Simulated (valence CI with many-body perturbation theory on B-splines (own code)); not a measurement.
Results of a calculation; reference values are marked as such.
# Sensitivity of CI+MBPT for Lr LXXI

Level of theory: configuration interaction combined with many-body perturbation theory (CI+MBPT): five valence electrons over a frozen Dirac-Fock core [Ar] 3d10, a basis of 6 s, 6 p, 5 d, 3 f, 1 g functions for each j, with the one-electron correlation potential Σ1, the two-electron term Σ2, the three-electron term Σ3, Breit, model QED; selected CI, second order for the rest, scaled by the run's own slope (own B-spline code, finite nucleus).

No measured spectrum was set against this ion. As an estimate, large intervals hold to a few tenths of a per cent, small ones and those within an open d or f shell to about a per cent. Among the levels kept, up to 430 cm⁻¹ of a level comes from second order outside the variational space, and about a tenth of that is noise between levels of different J, which matters for small intervals.

The reference run has the lowest level (4s^2 4p1/2^2 4p3/2) J=3/2 and an ionisation energy of 5252.05 eV. Its largest variational space holds 10000 state functions.

Levels are named by their leading jj configuration (3d3/2^4 stands for four electrons in 3d with j = 3/2), which in mixed levels can hold well under half, so a name can repeat and another be missing. Letters in brackets count levels of one name in rising energy.

Changed runs:
A. scale of Σ1 1 → 0; box radius (bohr) 1.6142 → 3.3
B. selection threshold (hartree) 2e-08 → 1e-06
C. shift of the energy in Σ1 (hartree) 0 → -93.75
D. factor on the speed of light 1 → 1.1 (bad on purpose)

Excitation energies of the reference run in cm⁻¹, and shifts in cm⁻¹:

| Level | Reference | A | B | C | D |
| --- | --- | --- | --- | --- | --- |
| (4s^2 4p1/2^2 4d3/2) J=3/2 | 2118330 | +3457 | -0.1 | +583 | -33966 |
| (4s^2 4p1/2^2 4d5/2) J=5/2 | 3122160 | +1457 | +0.3 | +42 | -202485 |
| (4s^2 4p1/2 4p3/2^2) J=3/2 | 4606460 | -5472 | -0.5 | -969 | -1147817 |
| (4s^2 4p1/2 4p3/2^2) J=5/2 | 4670670 | -5446 | -1.1 | -967 | -1144897 |
| (4s^2 4p1/2 4p3/2^2) J=1/2 | 4762100 | -5475 | 0 | -973 | -1147479 |
| (4s^2 4p1/2^2 4f5/2) J=5/2 | 5410990 | +2268 | -0.9 | +198 | -206388 |
| (4s^2 4p1/2^2 4f7/2) J=7/2 | 5724830 | +776 | -1.0 | +7.4 | -253710 |
| (4s 4p1/2^2 4p3/2^2) J=5/2 | 6097230 | -3504 | +0.2 | -461 | -1219222 |
| (4s 4p1/2^2 4p3/2^2) J=1/2 | 6295800 | -3478 | -0.9 | -466 | -1219948 |
| (4s 4p1/2^2 4p3/2^2) J=3/2 | 6309730 | -3401 | -0.3 | -461 | -1216245 |
| (4s^2 4p1/2 4p3/2 4d3/2) J=5/2 [a] | 6707890 | -2009 | +0.3 | -386 | -1179747 |
| (4s^2 4p1/2 4p3/2 4d3/2) J=3/2 [a] | 6720960 | -2032 | +0.3 | -387 | -1181485 |
| Ionisation energy (eV) | 5252.05 | -1.74 | +0.00012 | -0.60 | -23.82 |

Run times: 5 timed runs behind this took 27 to 31 s of wall time each (median 29 s), on one thread of Arm Neoverse V2. The hosts were shared, so the times are rough.
